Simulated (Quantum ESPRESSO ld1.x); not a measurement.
Values are calculated unless marked as measured or tabulated.
Task: The aim is neutral thorium in [Rn] 6d2 7s2. This ld1.x (Quantum ESPRESSO 7.5) run was made with `OMP_NUM_THREADS=1 ld1.x < ld1.in > ld1.out`. Can the result be used? Name any fault.

```
 &input
    zed=90.0,
    iswitch=1,
    rel=0,
    dft='PZ',
    config='[Rn] 6d2 7s2',
    rmax=2.0,
    prefix='ld1',
    max_out_wfc=37,
    file_charge='ld1.rho',
 /
```

Output (excerpt):

```
     Program LD1 v.7.5 starts

     Message from routine scf:
     warning: convergence not achieved
     --------------------------- All-electron run ----------------------------

     atomic number is 90.00
     dft =PZ   lsd =0 sic =0 latt =0  beta=0.20 tr2=1.0E-14
     Exchange-correlation= PZ
                           (   1   1   0   0   0   0   0)
     mesh =1525 r(mesh) =   1.99809 a.u. xmin = -7.00 dx = 0.00800
     1 Ry =  13.60569312 eV

     n l     nl                  e(Ry)          e(Ha)          e(eV)
     1 0     1S 1( 2.00)     -6867.9094     -3433.9547    -93442.6671
     2 0     2S 1( 2.00)     -1184.8349      -592.4175    -16120.5003
     2 1     2P 1( 6.00)     -1144.3281      -572.1641    -15569.3773
     3 0     3S 1( 2.00)      -299.0554      -149.5277     -4068.8565
     3 1     3P 1( 6.00)      -279.5264      -139.7632     -3803.1504
     4 0     4S 1( 2.00)       -78.9078       -39.4539     -1073.5954
     4 1     4P 1( 6.00)       -70.0964       -35.0482      -953.7098
     3 2     3D 1(10.00)      -243.1401      -121.5700     -3308.0893
     5 0     5S 1( 2.00)       -22.9379       -11.4689      -312.0855
     5 1     5P 1( 6.00)       -19.6570        -9.8285      -267.4472
     4 2     4D 1(10.00)       -53.7476       -26.8738      -731.2727
     6 0     6S 1( 2.00)       -10.1460        -5.0730      -138.0439
     5 2     5D 1(10.00)       -14.0132        -7.0066      -190.6595
     4 3     4F 1(14.00)       -31.2533       -15.6267      -425.2229
     6 1     6P 1( 6.00)        -9.5909        -4.7955      -130.4909
     6 2     6D 1( 2.00)        -8.4704        -4.2352      -115.2458
     7 0     7S 1( 2.00)       -10.1588        -5.0794      -138.2176

     final scf error:  4.5E+10 reached in 201 iterations

     Etot =  -46856.634309 Ry,  -23428.317154 Ha, -637516.987183 eV

     Ekin =   48766.454861 Ry,   24383.227430 Ha,  663501.419535 eV
     Encl = -112298.476171 Ry,  -56149.238085 Ha,-1527898.604959 eV
     Eh   =   17464.890758 Ry,    8732.445379 Ha,  237621.944086 eV
     Exc  =    -789.503758 Ry,    -394.751879 Ha,  -10741.745844 eV
```

Result: No (not converged). The line at issue: rmax=2.0. The mesh cuts the orbital tails; the cycle ends with warnings and the numbers are not to be used. The sound input gives -24353.8079 hartree.

Of two timed runs behind this (1 unconverged or failed), the shorter lasted 0.7 s of wall time and the longer 1.3 s, on one thread of Intel Xeon at 2.6 GHz. The hosts were shared with other jobs.
